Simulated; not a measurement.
Ag(pzH)Me (C₄H₇AgN₂). Total charge 0; singlet. Geometry PBE-D4/def2-SVP, basis def2-TZVP.

Cartesian coordinates in Å:
```
Ag -0.915 -0.859 1.036
N 0.322 0.169 -0.423
C 0.938 -0.245 -1.543
C 1.635 0.823 -2.155
C 1.401 1.921 -1.329
N 0.614 1.478 -0.312
H 0.850 -1.292 -1.855
H 2.228 0.800 -3.074
H 1.729 2.964 -1.387
H 0.242 2.002 0.482
C -2.094 -1.803 2.441
H -3.103 -1.344 2.485
H -1.637 -1.737 3.451
H -2.211 -2.876 2.183
```

```csv
run,HOMO (eV),LUMO (eV)
A,-4.56,-1.70
B,-5.32,-1.01
C,-6.73,0.32
D,-5.44,-0.77
```

In the def2 sets Ag takes a core potential; there is no spin–orbit coupling. B3LYP takes the VWN-RPA correlation.

Problem. The runs used B3LYP, CAM-B3LYP, PBE, PBE0. Estimate which is which.

Solution. A PBE (0 % exact exchange); B B3LYP (20 % exact exchange); C CAM-B3LYP (range-separated); D PBE0 (25 % exact exchange). Exact exchange lowers occupied and raises empty levels; among semilocal functionals meta-GGAs tend to open the gap a little, and such runs are hard to tell apart. The gap grows from 2.86 eV (PBE) to 7.05 eV (CAM-B3LYP).

Run times: 4 timed runs behind this (inputs of 14 atoms) took 3.7 to 7 s of wall time each, on 4 threads of Intel Xeon at 2.7 GHz. Among them: PBE-D4/def2-TZVP single point, 3.7 s. Launch command: `dft run in.yaml --threads 4 --pin off --events-out ev --progress --plain --max-ram 4787MiB`. The hosts were shared, and the program was a development build.
